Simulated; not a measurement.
**Reading a saddle point**

A first-order saddle point of CH6ClNSi, closed shell, PBE0-D4/def2-TZVP, with one imaginary mode of 1538i cm⁻¹:

```csv
atom,x (Å),y (Å),z (Å)
Si1,-0.8996,1.3235,0.0733
N2,0.1282,-0.0527,-0.6059
C3,0.4052,-1.2019,0.2374
H4,-1.2535,-0.0480,-0.7036
H5,-0.5556,2.3789,-0.9284
Cl6,-0.0295,2.0055,1.8477
H7,0.8214,0.0914,-1.3337
H8,1.2687,-1.0260,0.8838
H9,-0.4615,-1.3691,0.8868
H10,0.5760,-2.1018,-0.3572
```

Program: an electronic-structure code. Basis: def2-TZVPP and def2-QZVPP. Cores are frozen in the correlated methods. Extrapolation: Hartree–Fock as exp(−7.88 √X), correlation as X^−2.97.

Question: Which contacts change along the imaginary mode, and what lies on either side? (Judge from chemistry; the calculation decides.)

Answer: Computed: The step is CH₆ClNSi ([CH3][NH][SiH2][Cl]) → CH₅N ([CH3][NH2]) + SiHCl ([SiH][Cl]) (still joined by a long Si–N bond), with the molecules in contact on both sides. Shortening one way: N2–H4; lengthening the same way: Si1–N2, Si1–H4.
```csv
pair,one side (Å),saddle (Å),other side (Å)
N2–H4,2.59,1.39,1.02
Si1–N2,1.70,1.85,2.01
Si1–H4,1.48,1.62,2.52
```

Question: Which side is lower, and how far does the saddle lie above each? (Judge from chemistry; the value comes from the calculation.)

Answer: By the calculation: The side with Si1–N2, Si1–H4 short is lower by 131.7 kJ/mol; the saddle lies 301.6 kJ/mol above it and 169.9 kJ/mol above the other (CCSD(T) at an estimated basis limit (MP2 extrapolated from triple and quadruple zeta, plus CCSD(T) − MP2 in triple zeta); electronic energies).

The T1 diagnostic stays at or below 0.013. The restricted Hartree–Fock reference is unstable towards an unrestricted one at one or more of these structures.

Losses and insertions of silylenes and their heavier kin drive the gas-phase chemistry of silicon and germanium vapour deposition.

Labels in which every atom is bracketed show which atoms are joined, not bond orders.

For scale, one of the runs: CCSD(T)/def2-TZVPP, 230 basis functions, launched by `dft run in.yaml --threads 4 --pin off --events-out ev --progress --plain --max-ram 9574MiB`. Hardware: 4 CPU threads of an AMD EPYC 9R45, shared host. Wall time 21 s; peak host memory 3.8 GiB.
